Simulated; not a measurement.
Reactions of H7InO2SSi2 (`[SiH3][O][In]([SH])[O][SiH3]`).

Calculated with an electronic-structure code (gas phase, PBE0-D4/def2-TZVP geometries, no zero-point term in ΔE). CBS: MP2 limit from def2 TZ/QZ plus the TZ coupled-cluster correction, frozen cores. This one scheme is used for every species, atoms too. DFT in def2-TZVPP. No spin–orbit coupling; open shells (•) take unrestricted orbitals. Spin–orbit coupling would lower the free atoms: a little for O, S, Si; strongly for In. Elements past krypton have def2 core potentials. For Br, In, Se outer-core shells are correlated without core-valence functions, so the limit isn't a true one: a few kJ/mol of doubt a bond, and 10 to 20 or more in all where bonds break to atoms. Scalar relativity is left out up to krypton. Each species was taken in one conformer, which may not be the lowest.

| reaction | CCSD(T)/CBS(def2) (kcal/mol) |
| --- | --- |
| `[SiH3][O][In]([SH])[O][SiH3]` + `C[CH2][AlH][OH]` → `C[CH2][AlH][O][SiH3]` + `[OH][In]([SH])[O][SiH3]` | -2.0 |
| `[SiH3][O][In]([SH])[O][SiH3]` + `[AlH2][Cl]` → `[SiH3][AlH][Cl]` + `[OH][In]([SH])[O][SiH3]` | ? |
| `[SiH3][O][In]([SH])[O][SiH3]` + NH₃ → `[NH2][In]([SH])[O][SiH3]` + silanol | 8.4 |
| `[SiH3][O][In]([SH])[O][SiH3]` + `O[SiH]` → `[SiH]O[SiH3]` + `[OH][In]([SH])[O][SiH3]` | 1.9 |
| `[SiH3][O][In]([SH])[O][SiH3]` + HCl → `[SiH3][O][In]([Cl])[O][SiH3]` + H₂S | -3.3 |
| `[SiH3][O][In]([SH])[O][SiH3]` → 7 H• + In• + 2 O• + S• + 2 Si• | 995.2 |
| `[SiH3][O][In]([SH])[O][SiH3]` + `CCBO` → `CCBO[SiH3]` + `[OH][In]([SH])[O][SiH3]` | 4.1 |
| `[SiH3][O][In]([SH])[O][SiH3]` + `O=C(O)[SeH]` → `O=C([SeH])O[SiH3]` + `[OH][In]([SH])[O][SiH3]` | ? |
| `[SiH3][O][In]([SH])[O][SiH3]` + HBr → `[SiH3][O][In]([SH])[Br]` + silanol | -21.0 |
| `[SiH3][O][In]([SH])[O][SiH3]` → `[OH][In]([SH])[O][SiH3]` + `[SiH2]` | ? |

Q: Fill in the missing values. (Estimate.)

A: The calculation gave: `[SiH3][O][In]([SH])[O][SiH3]` + `[AlH2][Cl]` → `[SiH3][AlH][Cl]` + `[OH][In]([SH])[O][SiH3]`: +22.5 kcal/mol; `[SiH3][O][In]([SH])[O][SiH3]` + `O=C(O)[SeH]` → `O=C([SeH])O[SiH3]` + `[OH][In]([SH])[O][SiH3]`: +5.0 kcal/mol; `[SiH3][O][In]([SH])[O][SiH3]` → `[OH][In]([SH])[O][SiH3]` + `[SiH2]`: +80.6 kcal/mol.

Largest T1 diagnostic: 0.016, for `O[SiH]`.

Wall times of runs on species here (2 to 14 atoms): PBE0-D4/def2-TZVPP single point (21 runs), 0.2 to 18 s each on 2 to 4 threads, plus one NVIDIA H100 GPU for one of the runs; CCSD(T)/def2-TZVPP single point (21 runs), 0.25 s to 8.8 min each on 2 to 4 threads, plus one NVIDIA H100 GPU for 4 of the runs; PBE0-D4/def2-TZVP relaxation (21 runs), 0.6 s to 1.7 min each on 2 to 4 threads, plus one NVIDIA H100 GPU for 4 of the runs; PBE0-D4/def2-TZVP vibrational analysis (16 runs), 0.9 s to 4 min each on 2 to 4 threads. They ran on various AMD EPYC, Arm Neoverse and Intel Xeon processors (where recorded). Some hosts and some GPUs were shared, so the times are rough. The program was a development build.
